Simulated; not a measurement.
The same redistribution along the group Mg, Zn, Cd.

Calculated with an electronic-structure code (gas phase, PBE0-D4/def2-TZVP geometries, no zero-point term in ΔE). CBS: MP2 limit from def2 TZ/QZ plus the TZ coupled-cluster correction, frozen cores. def2 core potentials past Kr. For Cd, Mg outer-core shells are correlated without core-valence functions, which leaves a few kJ/mol of doubt a bond. Scalar relativity is left out up to krypton. One conformer a species, not always the lowest.

(1) Order these by ΔE at CCSD(T)/CBS, lowest first. (Estimate.)
A. `C[O][Cd][F]` + `CC[SiH2]P` → `C[CH2][Cd][F]` + `CO[SiH2]P`
B. `C[O][Zn][F]` + `CC[SiH2]P` → `C[CH2][Zn][F]` + `CO[SiH2]P`
C. `C[O][Mg][F]` + `CC[SiH2]P` → `C[CH2][Mg][F]` + `CO[SiH2]P`

Largest T1 diagnostic: 0.018, for `C[O][Cd][F]`.

Results:

(1) A (-90.9 kJ/mol), B (-57.1 kJ/mol), C (+48.8 kJ/mol).

Wall-clock times of runs on species here: PBE0-D4/def2-TZVP vibrational analysis (6 runs), 38 s to 2.8 min each. They ran on 2 to 4 threads of AMD EPYC 9R45 or Arm Neoverse V1 (where recorded). Some shared hosts; development build.
